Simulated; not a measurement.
Compare A (`C[SiH2][NH][GeH3]`) with its isomer B (`[CH3][GeH2][SiH2]N`).

Computed with an electronic-structure code on PBE0-D4/def2-TZVP structures; ΔE is electronic, products minus reactants. CBS: MP2 limit from def2 TZ/QZ plus the TZ coupled-cluster correction, frozen cores. Functionals use def2-TZVPP. B3LYP here is the variant with VWN-RPA as its local correlation; programs differ in this. For Ge outer-core shells are correlated without core-valence functions, which leaves a few kJ/mol of doubt a bond. Scalar relativity is left out up to krypton. One conformer a species, not always the lowest.

A:

Z-matrix (Å, degrees):
```
C
Si 1 1.866
H 1 1.093 2 110.6
H 1 1.092 2 111.0 3 120.5
H 1 1.094 2 110.9 3 -119.3
N 2 1.722 1 111.7 3 180.0
H 2 1.495 1 107.8 3 55.6
H 2 1.489 1 111.1 3 -62.1
Ge 6 1.837 2 127.3 1 139.4
H 6 1.010 2 117.1 1 -56.5
H 9 1.539 6 108.1 2 -151.8
H 9 1.543 6 112.0 2 88.4
H 9 1.534 6 107.1 2 -31.9
```

B:

```xyz
13

C    -0.076   -1.075    1.762
Ge    0.866    0.383    0.843
Si   -0.328    1.087   -1.106
N    -0.622   -0.146   -2.280
H    -0.215   -1.919    1.084
H    -1.056   -0.737    2.102
H     0.495   -1.415    2.626
H     2.275   -0.117    0.448
H     1.067    1.554    1.831
H    -1.661    1.600   -0.681
H     0.431    2.183   -1.768
H     0.157   -0.563   -2.766
H    -1.333   -0.836   -2.096
```

Problem. Which is lower in electronic energy at CCSD(T)/CBS, and by how much? (An estimate is asked.)

Solution. The program gave: A, by 3.8 kcal/mol.

Problem. Give E(B) − E(A) in kcal/mol with MP2/def2-TZVPP, B3LYP, CCSD(T)/def2-SVP, CCSD(T)/def2-TZVPP, PBE0-D4, B2PLYP, r2SCAN-D4. (Best estimate.)

Solution. The calculation gave: MP2/def2-TZVPP 5.2, B3LYP 3.1, CCSD(T)/def2-SVP 7.1, CCSD(T)/def2-TZVPP 4.5, PBE0-D4 1.7, B2PLYP 4.3, r2SCAN-D4 2.8. None reverses the order clearly.

Problem. Does the order hold for the free energy at 298.15 K (harmonic terms from PBE0-D4)? (Estimate.)

Solution. The calculation gave: Yes: G(B) − G(A) = +5.3 kcal/mol, for one conformer each. Modes under 60 cm⁻¹, often nearly free rotors, make the harmonic entropy too high.

Largest T1 diagnostic: 0.011.

At CCSD(T), def2-SVP lies +3.3 kcal/mol from the extrapolated value and def2-TZVPP +0.7 kcal/mol. In def2-TZVPP, CCSD(T) changes the Hartree–Fock value by −3.3 kcal/mol (the triples alone add −0.3 kcal/mol) and MP2 changes it by −2.6 kcal/mol.

Wall times of runs on species here (13 atoms): PBE0-D4/def2-TZVPP single point (2 runs), 3.7 to 3.8 s each; r2SCAN-D4/def2-TZVPP single point (2 runs), 4.7 to 6 s each; CCSD(T)/def2-SVP single point (2 runs), 8 to 8.5 s each; PBE0-D4/def2-TZVP relaxation (2 runs), 37 to 45 s each; PBE0-D4/def2-TZVP vibrational analysis (2 runs), 2.9 to 3.4 min each; CCSD(T)/def2-TZVPP single point (2 runs), 3 to 4.4 min each. They ran on 4 threads of Arm Neoverse V2 or Intel Xeon Platinum 8259CL. The hosts were shared, and the program was a development build.
